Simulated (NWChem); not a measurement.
```tsv
	SMILES	formula	geometry optimised at
A	[SiH3][O][Zn][I]	ZnSiH3OI	PBE0/def2-SVP
B	[I][InH][I]	InHI2	PBE-D3(BJ)/def2-SVP
C	C=[CH][GaH][OH]	C2H5GaO	PBE0/def2-SVP
D	[OH][SbH][OH]	SbH3O2	PBE0/def2-SVP
```

**Question.** Rank by dipole moment, lowest first, as NWChem gives it at BHandHLYP/def2-SVP; def2 core potentials past Kr. Flexible species stand in one conformer each, which need not be the lowest.

**Answer.** A (0.46 D), D (1.33 D), B (1.86 D), C (2.34 D)
